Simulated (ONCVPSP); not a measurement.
## PBE ONCV dataset for Es (Z = 99), scalar-relativistic all-electron reference.

ONCVPSP 4.0.1 input, shortened (lines: element, Z, core and valence counts, functional; n l f; lmax; l rc ep ncon nbas qcut; lloc lpopt rc5 dvloc0; l nproj debl; icmod fcfact rcfact), PBE, scalar-relativistic:

```
  Es 99.00   13    4        4      upf
    1    0    2.00
    2    0    2.00
    2    1    6.00
    3    0    2.00
    3    1    6.00
    3    2   10.00
    4    0    2.00
    4    1    6.00
    4    2   10.00
    4    3   14.00
    5    0    2.00
    5    1    6.00
    5    2   10.00
    5    3   11.00
    6    0    2.00
    6    1    6.00
    7    0    0.50
    3
    0    2.10    0.00    4    7    6.10
    1    1.75    0.00    4    9    5.10
    2    2.20    0.20    4    8    3.60
    3    1.50    0.00    4    8   12.50
    3    5    1.50    0.00
    0    2    2.80
    1    2    2.30
    2    3    0.90
    3    0    1.50
    0    0.00    0.00
```

In the d channel the program set the typed energies aside and used 0.050, 0.950, 1.850 Ha.

Poles of the logarithmic derivatives, all-electron (AE) and pseudo (PS). s: poles at -2.3, 3.8 (AE) and -2.3, 3.7 (PS) Ha. p: poles at 0.4 (AE) and 0.4 (PS) Ha. d: poles at 1.1 (AE) and 1.1, 4.8 (PS) Ha. f: poles at 0.3 (AE) and 0.3 (PS) Ha. Test radii: s 2.13, p 1.78, d 2.23, f 1.52 bohr.

- Cutoffs needed: 58 Ha and 81 Ha (the cutoffs (Ha) at which the residual kinetic energy of the hardest occupied pseudo-wave falls to 1 and 0.1 mHa per electron)
- Ghost test: ghosts flagged at negative energy: s at -234.2 eV, p at -11.0 eV; GHOST(+) flagged for d at 132.6 eV; a true bound ghost makes a file unfit for plane-wave use
- Largest excitation error: -47 meV (all-electron minus pseudo) for 5f12 6s2 6p6 7s0, out of 4 test configurations

Run time: the ONCVPSP run behind this took 7.1 s of wall time on one thread (processor not recorded).
